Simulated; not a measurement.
Nd, charge +2, quintet (a state made from the parent by changing its charge; the spin is typed, not shown lowest) (core potentials on Nd).

Here is a job for the program.
Input:
```yaml
crystal:
  periodic: [false, false, false]
  atoms:
    - {symbol: Nd, position_ang: [0.00000000, 0.00000000, 0.00000000]}
basis:
  gaussian:
    orbitals: def2-SV_P_.json
hamiltonian:
  xc: pbe
total_charge: 2
magnetization: {spin_polarized: false, initial_magnetization: 4}
```
The basis file holds def2-SV(P) in the JSON format of the Basis Set Exchange.

Problem. What does this run give for the total energy and the number of basis functions?

Solution. 
```json
{
 "total_energy": "-560.6932 Eh",
 "number_of_basis_functions": "69"
}
```
